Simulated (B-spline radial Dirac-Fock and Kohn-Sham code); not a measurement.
Cf³⁺: non-radiative channels of the N3 vacancy

System: californium as Cf³⁺, configuration 1s2 2s2 2p6 3s2 3p6 3d10 4s2 4p6 4d10 4f14 5s2 5p6 5d10 5f8 6s2 6p6 7p1 (an excited configuration).

The run's input, task.json:

```json
{"items": [{
  "Z": 98,
  "q": 3,
  "cfg": [[1, 0, 2], [2, 0, 2], [2, 1, 6], [3, 0, 2], [3, 1, 6], [3, 2, 10], [4, 0, 2], [4, 1, 6], [4, 2, 10], [4, 3, 14], [5, 0, 2], [5, 1, 6], [5, 2, 10], [5, 3, 8], [6, 0, 2], [6, 1, 6], [7, 1, 1]],
  "A": 251,
  "rrms": 5.8435,
  "do": ["binding", "quiet", "decay"],
  "holes": ["K", "L1", "L2", "L3", "M1", "M2", "M3", "M4", "M5", "N1", "N2", "N3", "N4", "N5", "N6", "N7"]
}]}
```

Command: `python xray_run.py task.json out`

These are calculated numbers from a radial atomic solver; the model is independent-particle radiative and Coulomb Auger rates from relativistic LDA hole-state orbitals, with Dirac-Fock energies. Kinetic energies are configuration averages from the vacuum level; the two-hole energies are estimated from single-hole states.

```csv
transition,kinetic energy (eV),width (meV),share (%)
N3-N5O3,29.98,1420,15.6
N3-N4O4,91.19,204,2.2
N3-N4O5,103.7,302,3.3
N3-N5O4,150.3,1300,14.3
N3-N5O5,164.0,1560,17.0
N3-N4P3,227.1,72.7,0.8
N3-N5P1,242.2,254,2.8
N3-N6O1,261.9,107,1.2
N3-N5P2,270.1,238,2.6
N3-N7O1,277.8,252,2.8
N3-N5P3,286.9,217,2.4
N3-N5O6,294.3,118,1.3
N3-N5O7,296.2,150,1.6
N3-N7O2,357.8,188,2.1
N3-N6O3,427.8,544,6.0
N3-N7O3,443.7,660,7.2
N3-N6O5,561.6,81.1,0.9
N3-N7O5,577.6,113,1.2
N3-O2O3,627.2,60.7,0.7
N3-N6P3,684.9,60.0,0.7
N3-N7P3,700.8,73.4,0.8
N3-O3O3,711.0,75.9,0.8
N3-O3O4,831.0,94.4,1.0
N3-O3O5,845.2,125,1.4
```

Coster-Kronig rates are the weakest part of this model and often come out 1.5 to 2.5 times too large. The listed channels hold 90 % of the non-radiative rate. Summed by principal shells, of 9.14 eV in all: NNO 79.6 %, NNP 11.8 %, NOO 6.4 %, NOP 1.1 %, NNN 0.7 %, NNQ 0.3 %.
